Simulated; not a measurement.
Isolated molecules relaxed with PBE0-D4/def2-TZVP; ΔE leaves out vibrations. CCSD(T)/CBS is the MP2 limit (def2-TZVPP, def2-QZVPP) plus CCSD(T) − MP2 in def2-TZVPP, frozen cores. def2 core potentials past Kr. For In outer-core shells are correlated without core-valence functions, which leaves a few kJ/mol of doubt a bond. One conformer a species, not always the lowest.

Consider the cleavage of the In–B bond: `C[B](Cl)[InH2]` + `CCO` → `CC[O][InH2]` + `CBCl`.

```json
{"species": "`C[B](Cl)[InH2]`", "MP2/def2-QZVPP energy (Eh)": "-715.21425"}
{"species": "`CCO`", "MP2/def2-QZVPP energy (Eh)": "-154.79876"}
{"species": "`CC[O][InH2]`", "MP2/def2-QZVPP energy (Eh)": "-345.05148"}
{"species": "`CBCl`", "MP2/def2-QZVPP energy (Eh)": "-524.98139"}
```

(1) Work out ΔE.

Largest T1 diagnostic among the species: 0.016.

## Answers

(1) ΔE = (-345.05148) + (-524.98139) − (-715.21425) − (-154.79876) = -0.01986 Eh = -12.5 kcal/mol. CCSD(T)/CBS gives -12.3 kcal/mol.

Leaving LDA and LC-ωPBE aside and taking each functional with its dispersion term where it has one, the values, not all of them listed here, spread over 4.5 kcal/mol, from B97M-V to HSE06-D4. From r2SCAN to r2SCAN0 (25 % exact exchange), in def2-TZVPP and without D4, ΔE moves by +1.4 kcal/mol. In def2-TZVPP, CCSD(T) changes the Hartree–Fock value by +1.4 kcal/mol (the triples alone add −0.3 kcal/mol) and MP2 changes it by +0.9 kcal/mol.

Wall times of runs on species here (7 to 11 atoms): HSE06-D4/def2-TZVPP single point, 2 s on 2 threads; PBE0-D4/def2-TZVP vibrational analysis (4 runs), 52 s to 5.3 min each on 2 threads, plus one NVIDIA H100 GPU for one of the runs. The processor was AMD EPYC 7R13 (where recorded). Some hosts and some GPUs were shared, and the program was a development build.
